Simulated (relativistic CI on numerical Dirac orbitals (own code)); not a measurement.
# Md LXXIII: sensitivity of the levels to the model

Base calculation: Dirac-Coulomb-Breit CI, orbitals from a KLI potential per configuration, QED by a radiative potential, unscaled Slater integrals.

Configurations in the expansion (outside the closed core [Ar]): 3d¹⁰4s, 3d¹⁰4p, 3d¹⁰4d, 3d¹⁰4f, 3d¹⁰5s, 3d¹⁰5p, 3d¹⁰5d, 3d¹⁰5f, 3d¹⁰5g, 3d⁹4p², 3d⁹4s², 3d⁸4s4p², 3d¹⁰6s, 3d⁹4p4d, 3d¹⁰6p, 3d⁹4s4p, 3d¹⁰6d, 3d⁹4p4f, 3d⁸4s4d², 3d¹⁰6f, 3d⁹4d², 3d⁸4s4f², 3d⁹4d4f, 3d¹⁰7s, 3d⁹4s4d, 3d⁹4f², 3d⁹4s4f, 3d¹⁰8s, 3d⁸4s²4p, 3d⁹4s5s, 3d⁸4s²4d, 3d⁹4s5p, 3d⁸4s²4f, 3d⁸4s4p4d, 3d⁹4s5d, 3d⁹4s5f. Levels of other configurations are missing.

Variants: (1) P86 correlation estimate; (2) QED terms removed; (3) one mean potential for all configurations. Shifts of the energy above 3d¹⁰4s ²S1/2, in eV, for the lowest level and the first level of each name with at least 55 % of one term (blank where a level changes its place among those of its configuration and J or its character, or is not in the variant):

```
         Level     Base   Δ(1)   Δ(2)   Δ(3)
  3d¹⁰4s ²S1/2     0.00   0.00   0.00   0.00
 3d¹⁰4p ²P°1/2   176.51  +0.08  +4.43  +0.02
 3d¹⁰4p ²P°3/2   716.35  +0.08  +4.39  +0.02
  3d¹⁰4d ²D3/2   960.87  +0.21  +5.62  -0.13
  3d¹⁰4d ²D5/2  1066.64  +0.21  +5.40  -0.13
 3d¹⁰4f ²F°5/2  1319.12  -0.45  +5.66  -0.48
 3d¹⁰4f ²F°7/2  1352.08  -0.45  +5.55  -0.48
  3d¹⁰5s ²S1/2  2401.84  -0.12  +2.88  -0.59
 3d¹⁰5p ²P°1/2  2487.40  -0.07  +4.97  -0.52
 3d¹⁰5p ²P°3/2  2745.04  -0.07  +4.93  -0.54
  3d¹⁰5d ²D3/2  2863.52  -0.01  +5.53  -0.61
  3d¹⁰5d ²D5/2  2915.71  -0.01  +5.42  -0.60
 3d¹⁰5f ²F°5/2  3029.19  -0.37  +5.55  -0.76
 3d¹⁰5f ²F°7/2  3047.42  -0.37  +5.50  -0.76
  3d¹⁰5g ²G7/2  3110.07  +0.53  +5.50  -0.95
  3d¹⁰5g ²G9/2  3118.39  +0.53  +5.47  -0.95
  3d⁹4s² ²D5/2  3262.54  +1.57  -5.59  -1.24
  3d⁹4s² ²D3/2  3554.75  +1.57  -6.21  -0.93
  3d¹⁰6s ²S1/2  3608.19  +0.12  +4.05  -0.72
 3d¹⁰6p ²P°1/2  3655.95  +0.11  +5.20  -0.63
3d⁹4s4p ⁴F°3/2  3707.67  +1.64  -1.80  -0.99
 3d¹⁰6p ²P°3/2  3798.87  +0.11  +5.17  -0.68
```

At this charge energies of transitions that change n are usually good to better than 1 %, and those within a shell (Δn = 0) to a few per cent.

Ionisation energy from the two ground configurations alone: base 6032.42 eV; QED terms removed 6037.97 eV. The NIST ASD value (theoretical) is 6030 eV.

LS names give the leading component of a level, which can be under half, so a name can repeat, a term be missing and a line seem to break the LS rules.

Run times: 4 timed runs behind this needed 2.6 to 4.4 s of wall time each, on one thread (processor not recorded).
